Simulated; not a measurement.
Cm LXIX, 28 electrons, occupied as [Ar] 3d10. All-electron calculation, scalar-relativistic Kohn-Sham, PBE, spin-polarised, spherical densities, finite nucleus; Fermi nuclear charge, rms radius 5.8153 fm. Program: a radial shooting solver on a logarithmic mesh with Libxc functionals.

Normalised radial functions P(r) = r R(r), r in bohr:

```
   r/bohr * 2p, o 3s, + 3p (the largest magnitude, 4.3, reaches the edge; | marks zero, & curves that meet)
0.0007179                             &  o
 0.000803                             &   o
 0.000891                             &   o
0.0009966                             &   o
 0.001106                             &   o
 0.001237                             &    o
 0.001373                             &    o
 0.001535                             +*   o
 0.001703                             +*    o
 0.001905                             +*    o
 0.002114                             |&    o
 0.002346                             |&    o
 0.002624                             |&     o
 0.002911                             |+*    o
 0.003256                             |+*    o
 0.003613                             |+*    o
 0.004042                             |+ *   o
 0.004485                             | +*   o
 0.005016                             | + *  o
 0.005566                             | + *  o
 0.006225                             |  + * o
 0.006908                             |  +  *o
 0.007726                             |   + o*
 0.008573                             |   + o *
 0.009513                             |    &   *
  0.01064                             |   o+    *
  0.01181                             |  o  +    *
  0.01321                             |o     +     *
  0.01465                             o       +      *
  0.01639                           o |       +       *
  0.01819                         o   |        +        *
  0.02034                        o    |         +         *
  0.02257                      o      |          +          *
  0.02525                    o        |          +           *
  0.02801                   o         |          +             *
  0.03108                  o          |          +              *
  0.03477                  o          |          +               *
  0.03858                  o          |         +                *
  0.04315                   o         |       +                  *
  0.04788                     o       |     +                   *
  0.05355                       o     |   +                    *
  0.05942                           o |+                     *
  0.06646                          +  | o                 *
  0.07375                       +     |     o          *
  0.08249                   +         |         o   *
  0.09153                +            |           * o
   0.1024             +               |        *       o
   0.1136           +                 |     *            o
    0.126          +                  |   *              o
    0.141           +                 |  *               o
   0.1564            +                | *              o
    0.175              +              |*            o
   0.1942                 +           *           o
   0.2172                    +        *        o
    0.241                      +      *     o
   0.2695                         +   *   o
   0.2991                          +  * o
   0.3345                           + *o
   0.3712                            +*o
   0.4151                             &
   0.4606                             &
```

2p: eigenvalue -24494 eV, 0 radial nodes, <r> = 0.0505 bohr, 90 % of the charge inside 0.0826 bohr. 3s: eigenvalue -10478.5 eV, 2 radial nodes at r = 0.0145, 0.0636 bohr, <r> = 0.136 bohr, 90 % of the charge inside 0.199 bohr. 3p: eigenvalue -9239.4 eV, 1 radial node at r = 0.0608 bohr, <r> = 0.140 bohr, 90 % of the charge inside 0.209 bohr.

Run time: the run behind this took 0.13 s (wall time) on one thread (processor not recorded).
